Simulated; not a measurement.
Ionisation ladder of potassium, from K I to K XIX. Each ion is in the ground configuration listed by NIST, and IE = E(next ion) - E(this ion), with E = 0 for the bare nucleus. All-electron calculation, scalar-relativistic Kohn-Sham, r2SCAN, spin-polarised, spherical densities, finite nucleus; open shells are filled with parallel spins first; meta-GGA in the generalised Kohn-Sham scheme; Fermi nuclear charge, rms radius 3.4349 fm. Program: a radial shooting solver on a logarithmic mesh with Libxc functionals.

species  configuration  IE, Delta-SCF (eV)  -e(HOMO) (eV)     HOMO  <r> HOMO (bohr)  IE, NIST (eV)       kind  error (eV)
K I           [Ar] 4s1               4.269          2.595    4s up             4.97          4.341       exp.      -0.072
K II              [Ar]              32.092         25.469       3p             1.42         31.625       exp.      +0.467
K III     [Ne] 3s2 3p5              45.910         38.876  3p down             1.36         45.803  semi-emp.      +0.106
K IV      [Ne] 3s2 3p4              60.266         53.053  3p down             1.30          60.92  semi-emp.      -0.651
K V       [Ne] 3s2 3p3              82.698         74.275    3p up             1.23           82.7  semi-emp.      +0.038
K VI      [Ne] 3s2 3p2              99.890         91.226    3p up             1.19           99.4  semi-emp.      +0.450
K VII     [Ne] 3s2 3p1              117.37         108.63    3p up             1.15          117.6       exp.        -0.2
K VIII        [Ne] 3s2              153.68         146.11       3s             1.09         154.87  semi-emp.        -1.2
K IX          [Ne] 3s1              175.66         167.94    3s up             1.06         175.82  semi-emp.        -0.2
K X               [Ne]              507.30         477.71       2p            0.343          503.7  semi-emp.        +3.6
K XI      [He] 2s2 2p5              567.25         537.21  2p down            0.335            566  semi-emp.        +1.7
K XII     [He] 2s2 2p4              627.04         597.38  2p down            0.327            631  semi-emp.        -4.1
K XIII    [He] 2s2 2p3              721.07         687.07    2p up            0.314          714.7  semi-emp.        +6.4
K XIV     [He] 2s2 2p2              789.69         755.34    2p up            0.307          786.3  semi-emp.        +3.4
K XV      [He] 2s2 2p1              857.82         824.07    2p up            0.301          860.9  semi-emp.        -3.1
K XVI         [He] 2s2              962.59         938.88       2s            0.341          967.7  semi-emp.        -5.1
K XVII        [He] 2s1              1034.0         1010.1    2s up            0.336         1034.5     theory        -0.5
K XVIII           [He]              4614.6         4510.0       1s           0.0801         4610.8     theory        +3.8
K XIX              1s1              4935.6         4828.0    1s up           0.0785         4934.0     theory        +1.6

Reference values: NIST Atomic Spectra Database (exp. = measured, semi-emp. = semi-empirical, theory = theoretical value adopted there). Errors are taken from the NIST values before rounding. The ionisation energy per charge of the ion left behind rises most, in proportion, at K XVIII ([He]), from 60.826 to 256.37 eV. Against the entries that are not theoretical the mean signed error is 0.0 % and the largest -1.7 %. Open shells are spherical and high-spin; term and fine-structure splittings are not resolved.

Cost: 19 timed runs behind this took 0.03 to 0.19 s of wall time each (median 0.08 s), on one thread (processor not recorded).
